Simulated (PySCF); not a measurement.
## NMR parameters of cyclo-(Cl2SnNH)3

cyclo-(Cl2SnNH)3, Cl6H3N3Sn3, point group C1.

Bonds: Sn1-Cl2 2.324 Å, Sn1-Cl3 2.332 Å, Sn1-N4 2.008 Å, Sn1-N12 2.009 Å, N4-Sn5 2.007 Å, Sn5-Cl6 2.333 Å, Sn5-Cl7 2.321 Å, Sn5-N8 2.008 Å, N8-Sn9 2.010 Å, Sn9-Cl10 2.325 Å, Sn9-Cl11 2.333 Å, Sn9-N12 2.008 Å. N4 carries H13; N8 carries H14; N12 carries H15.

GIAO calculations in PySCF 2.14 on the PBE0-D3(BJ)/def2-SVP structure: isolated species, scalar relativity only through the core potential, equivalent atoms averaged; basis pcSseg-1 (def2-TZVP on Sn).

Q: Give the isotropic shieldings (ppm) with B3LYP, PBE0.

A: 
```csv
atoms,environment,B3LYP,PBE0
Cl2/Cl3/Cl6/Cl7/Cl10/Cl11,chlorine bonded to Sn,805,835
N4/N8/N12,"nitrogen bonded to 2 Sn, H",191.3,203.4
H13/H14/H15,hydrogen on a nitrogen bonded to 2 Sn,29.87,29.86
HOMO–LUMO gap (eV),–,4.78,5.34
```

Q: And the chemical shifts, against references computed in the same way?

A: 
| atoms | nucleus, reference | B3LYP | PBE0 |
| --- | --- | --- | --- |
| Cl2/Cl3/Cl6/Cl7/Cl10/Cl11 | 35Cl, HCl | 125 | 109 |
| N4/N8/N12 | 15N, NH3 | 72.2 | 62.3 |
| H13/H14/H15 | 1H, TMS | 1.52 | 1.41 |

Q: Which part of the shielding of Cl2/Cl3/Cl6/Cl7/Cl10/Cl11 depends on the functional?

A: Diamagnetic: B3LYP 1148, PBE0 1148 ppm; paramagnetic: B3LYP -343, PBE0 -313 ppm. The diamagnetic part, set mainly by inner electrons, hardly moves; the paramagnetic part goes with low-lying magnetically allowed excitations and carries the spread.

Sn is described by an effective core potential, so it has no shielding of its own here; spin–orbit effects on the atoms bonded to it, which can be large, are absent, and the values of these neighbours are rough. The averaged Cl atoms aren't alike in the static structure (σ from 780 to 835 ppm); the average presumes fast exchange among these sites. Experimental scales use liquid or dissolved standards, which lie at an offset from isolated NH3 (liquid NH3: subtract about 20 ppm).

Wall-clock times with 15 atoms in the input: B3LYP/pcSseg-1 Sn:def2-TZVP NMR shielding, 2.1 min; PBE0/pcSseg-1 Sn:def2-TZVP NMR shielding, 2.2 min. They ran on 2 threads of AMD EPYC 7R43. The times give a sense of scale, and aren't a controlled comparison. The hosts were shared with other jobs, which can slow a run.
